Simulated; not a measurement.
Program: an electronic-structure code.

Input:

```yaml
crystal:
  lattice:
    - [5.105311, 0.0, 0.0]
    - [2.552655, 4.421329, 0.0]
    - [0.0, 0.0, 17.168469]
  atoms:
    - { symbol: Cu, position: [0.1666667, 0.1666667, 0.0582463] }
    - { symbol: Cu, position: [0.6666667, 0.1666667, 0.0582463] }
    - { symbol: Cu, position: [0.1666667, 0.6666667, 0.0582463] }
    - { symbol: Cu, position: [0.6666667, 0.6666667, 0.0582463] }
    - { symbol: Cu, position: [-0.16675691, 0.33311881, 0.17737611] }
    - { symbol: Cu, position: [0.33320341, 0.33381232, 0.17718759] }
    - { symbol: Cu, position: [-0.16646482, 0.83385016, 0.17708613] }
    - { symbol: Cu, position: [0.33263993, 0.83350719, 0.17728847] }
    - { symbol: Cu, position: [2.322e-05, 0.00063745, 0.29675707] }
    - { symbol: Cu, position: [0.49967207, 8.512e-05, 0.29554223] }
    - { symbol: Cu, position: [-0.00072234, 0.50086738, 0.29582885] }
    - { symbol: Cu, position: [0.49977483, 0.50042824, 0.29649373] }
    - { symbol: F, position: [0.93155686, -0.05339532, 0.4573809] }
    - { symbol: H, position: [0.83179966, -0.13262147, 0.42742522] }
basis:
  ecutwfc: 420.0
kpoints:
  mp_grid: { grid: [4, 4, 1] }
hamiltonian:
  xc: pbe
  dispersion: d3bj
scf:
  occupations: { method: fermi_dirac, width: 0.15 }
  lower_state_search: "off"
  max_iter: 92
neb:
  images: 2
  f_tol: 0.05
  max_iterations: 8
  order_check: false
  constraints: [{ sites: [0, 1, 2, 3] }]
  final_atoms:
    - { symbol: Cu, position: [0.1666667, 0.1666667, 0.0582463] }
    - { symbol: Cu, position: [0.6666667, 0.1666667, 0.0582463] }
    - { symbol: Cu, position: [0.1666667, 0.6666667, 0.0582463] }
    - { symbol: Cu, position: [0.6666667, 0.6666667, 0.0582463] }
    - { symbol: Cu, position: [-0.16675691, 0.33311881, 0.17737611] }
    - { symbol: Cu, position: [0.33320341, 0.33381232, 0.17718759] }
    - { symbol: Cu, position: [-0.16646482, 0.83385016, 0.17708613] }
    - { symbol: Cu, position: [0.33263993, 0.83350719, 0.17728847] }
    - { symbol: Cu, position: [2.322e-05, 0.00063745, 0.29675707] }
    - { symbol: Cu, position: [0.49967207, 8.512e-05, 0.29554223] }
    - { symbol: Cu, position: [-0.00072234, 0.50086738, 0.29582885] }
    - { symbol: Cu, position: [0.49977483, 0.50042824, 0.29649373] }
    - { symbol: F, position: [0.93155686, -0.05339532, 0.4573809] }
    - { symbol: H, position: [0.83179966, -0.13262147, 0.42742522] }
```

Run as:

```bash
$ dft run input.yaml --threads 4 --pin off --max-ram 10240MiB --backend cpu --events-out ev --progress --plain --runs-dir out
```

Problem. What does the program answer?

Solution. The program refused the input.

```
Error: invalid value for `neb.final_atoms`: is identical to crystal.atoms — the two endpoints must differ for a path to exist
```

Cost: the PBE-D3(BJ) path search behind this (14 atoms in its input) lasted 0.02 s of wall time on 4 threads of Intel Xeon 6975P-C (Granite Rapids). The host was shared with other jobs. The program was a development build.
